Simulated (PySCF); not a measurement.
Isomers of C6H11OPSi, one GFN2-xTB conformer each. Single-point energies are computed at PBE0/pcSseg-1 (PySCF, gas phase, no added dispersion term), electronic only.

| SMILES | GFN2-xTB relative energy (kcal/mol) |
| --- | --- |
| Cc1cp(CO)cc1[SiH3] | 35.4 |
| CP(C[SiH3])c1ccco1 | 16.8 |
| C=CC(=C)[Si@@]1(P)CCO1 | 38.8 |
| O=P1(C[SiH3])C=CCC=C1 | 0.0 |
| C[Si](C)(C)c1occp1 | 32.2 |
| C[Si](C)(C)c1cocp1 | 32.6 |

Conformers: `[CH3:1][c:2]1[cH:3][p:4]([CH2:5][OH:6])[cH:7][c:8]1[SiH3:9]` with C3–P4–C5–O6 49°, P4–C5–O6–H -53°; `[CH3:1][P:2]([CH2:3][SiH3:4])[c:5]1[cH:6][cH:7][cH:8][o:9]1` with C1–P2–C3–Si4 -66°, C1–P2–C5–C6 -147°; `[CH2:1]=[CH:2][C:3](=[CH2:4])[Si@@:5]1([PH2:6])[CH2:7][CH2:8][O:9]1` with C1–C2–C3–C4 176°, C2–C3–Si5–P6 -55°, C3–Si5–P6–H -3° and -96°; `[O:1]=[P:2]1([CH2:3][SiH3:4])[CH:5]=[CH:6][CH2:7][CH:8]=[CH:9]1` with O1–P2–C3–Si4 61°, O1–P2–C5–C6 -147°, C5–C6–C7–C8 32°, C6–C7–C8–C9 -32°, O1–P2–C9–C8 147°.

**Question.** What does PBE0/pcSseg-1 give for the same structures?

**Answer.** 
| SMILES | PBE0/pcSseg-1 E (Eh) | PBE0/pcSseg-1 (kcal/mol) | GFN2-xTB (kcal/mol) | point group |
| --- | --- | --- | --- | --- |
| C[Si](C)(C)c1cocp1 | -940.66919 | 0.0 | 32.6 | near Cs |
| C[Si](C)(C)c1occp1 | -940.66737 | 1.1 | 32.2 | C1 |
| O=P1(C[SiH3])C=CCC=C1 | -940.63143 | 23.7 | 0.0 | C1 |
| C=CC(=C)[Si@@]1(P)CCO1 | -940.62697 | 26.5 | 38.8 | C1 |
| CP(C[SiH3])c1ccco1 | -940.62339 | 28.7 | 16.8 | C1 |
| Cc1cp(CO)cc1[SiH3] | -940.60816 | 38.3 | 35.4 | C1 |

GFN2-xTB puts O=P1(C[SiH3])C=CCC=C1 lowest instead; measured from each level's own lowest isomer, the values differ by up to 32.6 kcal/mol (C[Si](C)(C)c1cocp1: 32.6 against 0.0). As drawn, the highest has an O–H bond, which the lowest lacks. Neighbours under 2.5 kcal/mol apart (C[Si](C)(C)c1cocp1 and C[Si](C)(C)c1occp1; C=CC(=C)[Si@@]1(P)CCO1 and CP(C[SiH3])c1ccco1) can change places with a better method, another conformer or zero-point energy.

**Question.** Which frontier levels, dipoles and rotational constants go with these structures?

**Answer.** 
```tsv
SMILES	HOMO (eV, PBE0/pcSseg-1)	LUMO (eV)	dipole (D)	A, B, C (MHz)
C[Si](C)(C)c1cocp1	-6.89	-0.83	1.26	1935, 785.6, 684.1
C[Si](C)(C)c1occp1	-6.71	-0.97	1.13	1921, 813.9, 702.9
O=P1(C[SiH3])C=CCC=C1	-7.56	-0.85	5.00	1963, 863.5, 768.2
C=CC(=C)[Si@@]1(P)CCO1	-7.08	-1.21	1.64	1349, 1032, 772.4
CP(C[SiH3])c1ccco1	-6.56	-0.25	0.79	1612, 986.7, 780.0
Cc1cp(CO)cc1[SiH3]	-6.77	-1.45	1.27	1817, 807.1, 718.9
```

Time and hardware: 6 timed runs behind this (PBE0/pcSseg-1 NMR shielding; inputs of 20 atoms) took 40 s to 2.2 min of wall time each (median 47 s), on one thread of various Arm Neoverse and Intel Xeon processors (where recorded). Some hosts were shared with other jobs, which can slow a run.
